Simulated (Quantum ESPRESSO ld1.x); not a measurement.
Problem. The table gives one normalised radial function P(r) = r R(r) (large component) of Fm11+ in [Hg] 5f7 6p2 (r in bohr). All-electron calculation, Dirac Kohn-Sham, PBEsol, spin-unpolarised, spherical densities, point nucleus; open shells are shared between the two j in proportion to 2j + 1. Program: ld1.x of Quantum ESPRESSO 7.5.

| r | P |
|---|---|
| 0.000773 | 0.0001 |
| 0.001031 | 0.0001 |
| 0.001364 | 0.0003 |
| 0.00182 | 0.0005 |
| 0.002427 | 0.0009 |
| 0.003237 | 0.0016 |
| 0.004317 | 0.0031 |
| 0.005712 | 0.0060 |
| 0.007619 | 0.0116 |
| 0.01016 | 0.0224 |
| 0.01355 | 0.0429 |
| 0.01808 | 0.0800 |
| 0.02392 | 0.1415 |
| 0.0319 | 0.2400 |
| 0.04255 | 0.3737 |
| 0.05675 | 0.5126 |
| 0.07569 | 0.5752 |
| 0.1001 | 0.4447 |
| 0.1336 | 0.0369 |
| 0.1781 | -0.5166 |
| 0.2376 | -0.8057 |
| 0.3169 | -0.4295 |
| 0.4227 | 0.4949 |
| 0.5592 | 1.2596 |
| 0.7459 | 1.3336 |
| 0.9948 | 0.8341 |
| 1.327 | 0.3177 |
| 1.77 | 0.0678 |
| 2.342 | 0.0075 |
| 3.123 | 0.0003 |
| 4.165 | 0.0000 |

Which n and l does it have? It may be an empty orbital.

Solution. n = 5, l = 2: the number of nodes gives n - l - 1 = 2, the rise at small r points to l (for j = l - 1/2 the large component starts as r^gamma with gamma = sqrt(l^2 - (Z/c)^2) = 1.86 and the r^(l+1) term takes over further out; the orbital of l - 1 with the same j starts with the same power, but with a larger coefficient, and does not steepen), and the extent must fit the shell. The curve is that of 5d3/2; the two j differ most near the nucleus, where j = l - 1/2 has the larger amplitude, and in heavy atoms j = l - 1/2 is also the more compact. 5d3/2: eigenvalue -329.42 eV, 2 radial nodes at r = 0.136, 0.366 bohr, <r> = 0.713 bohr, 90 % of the charge inside 1.03 bohr.

Run time: the calculation behind this needed 0.97 s of wall time on one thread (processor not recorded).
